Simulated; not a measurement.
Species: Se3+. Configuration: [Ar] 3d9 4s2 4p2 (not the ground configuration). Calculated with a radial shooting solver on a logarithmic mesh with Libxc functionals: Dirac Kohn-Sham, PBEsol, spin-unpolarised, spherical densities, finite nucleus; open shells are shared between the two j in proportion to 2j + 1; Fermi nuclear charge, rms radius 4.14 fm.

Normalised radial functions P(r) = r R(r) (large component), r in bohr:

| r | 3d3/2 | 3d5/2 | 4p3/2 |
|---|---|---|---|
| 0.002842 | 0.0000 | 0.0000 | 0.0012 |
| 0.003256 | 0.0000 | 0.0000 | 0.0016 |
| 0.003701 | 0.0000 | 0.0000 | 0.0020 |
| 0.00424 | 0.0001 | 0.0000 | 0.0026 |
| 0.004819 | 0.0001 | 0.0001 | 0.0034 |
| 0.005477 | 0.0001 | 0.0001 | 0.0043 |
| 0.006275 | 0.0002 | 0.0001 | 0.0055 |
| 0.007132 | 0.0003 | 0.0002 | 0.0070 |
| 0.008171 | 0.0004 | 0.0003 | 0.0090 |
| 0.009287 | 0.0005 | 0.0005 | 0.0114 |
| 0.01064 | 0.0008 | 0.0007 | 0.0146 |
| 0.01209 | 0.0011 | 0.0010 | 0.0184 |
| 0.01385 | 0.0016 | 0.0014 | 0.0234 |
| 0.01575 | 0.0023 | 0.0021 | 0.0292 |
| 0.0179 | 0.0032 | 0.0030 | 0.0362 |
| 0.0205 | 0.0046 | 0.0043 | 0.0454 |
| 0.0233 | 0.0065 | 0.0061 | 0.0558 |
| 0.0267 | 0.0094 | 0.0089 | 0.0690 |
| 0.03035 | 0.0132 | 0.0125 | 0.0835 |
| 0.03477 | 0.0188 | 0.0180 | 0.1014 |
| 0.03951 | 0.0262 | 0.0251 | 0.1205 |
| 0.04527 | 0.0369 | 0.0355 | 0.1429 |
| 0.05145 | 0.0505 | 0.0488 | 0.1654 |
| 0.05848 | 0.0688 | 0.0667 | 0.1884 |
| 0.067 | 0.0946 | 0.0919 | 0.2121 |
| 0.07614 | 0.1264 | 0.1232 | 0.2317 |
| 0.08724 | 0.1700 | 0.1661 | 0.2471 |
| 0.09915 | 0.2221 | 0.2174 | 0.2535 |
| 0.1136 | 0.2907 | 0.2853 | 0.2483 |
| 0.1291 | 0.3691 | 0.3628 | 0.2288 |
| 0.1479 | 0.4673 | 0.4603 | 0.1896 |
| 0.1681 | 0.5732 | 0.5654 | 0.1339 |
| 0.1911 | 0.6897 | 0.6814 | 0.0603 |
| 0.2189 | 0.8206 | 0.8120 | -0.0343 |
| 0.2488 | 0.9442 | 0.9356 | -0.1326 |
| 0.285 | 1.0672 | 1.0591 | -0.2368 |
| 0.324 | 1.1659 | 1.1586 | -0.3230 |
| 0.3712 | 1.2421 | 1.2361 | -0.3877 |
| 0.4218 | 1.2781 | 1.2738 | -0.4109 |
| 0.4833 | 1.2727 | 1.2704 | -0.3856 |
| 0.5493 | 1.2251 | 1.2246 | -0.3106 |
| 0.6243 | 1.1391 | 1.1405 | -0.1883 |
| 0.7153 | 1.0132 | 1.0163 | -0.0159 |
| 0.8129 | 0.8721 | 0.8763 | 0.1717 |
| 0.9314 | 0.7106 | 0.7155 | 0.3775 |
| 1.059 | 0.5596 | 0.5647 | 0.5567 |
| 1.213 | 0.4116 | 0.4165 | 0.7108 |
| 1.378 | 0.2917 | 0.2959 | 0.8054 |
| 1.579 | 0.1892 | 0.1925 | 0.8411 |
| 1.795 | 0.1171 | 0.1196 | 0.8111 |
| 2.04 | 0.0669 | 0.0686 | 0.7266 |
| 2.337 | 0.0333 | 0.0343 | 0.5950 |
| 2.656 | 0.0155 | 0.0161 | 0.4542 |
| 3.043 | 0.0061 | 0.0063 | 0.3111 |
| 3.459 | 0.0022 | 0.0023 | 0.1985 |
| 3.963 | 0.0006 | 0.0006 | 0.1100 |
| 4.504 | 0.0002 | 0.0002 | 0.0559 |
| 5.16 | 0.0000 | 0.0000 | 0.0236 |
| 5.864 | 0.0000 | 0.0000 | 0.0090 |

3d3/2: eigenvalue -102.88 eV, 0 radial nodes, <r> = 0.603 bohr, 90 % of the charge inside 0.991 bohr. 3d5/2: eigenvalue -101.93 eV, 0 radial nodes, <r> = 0.607 bohr, 90 % of the charge inside 0.997 bohr. 4p3/2: eigenvalue -39.093 eV, 2 radial nodes at r = 0.209, 0.723 bohr, <r> = 1.80 bohr, 90 % of the charge inside 2.65 bohr.

Run time: the run behind this needed 0.13 s of wall time on one thread (processor not recorded).
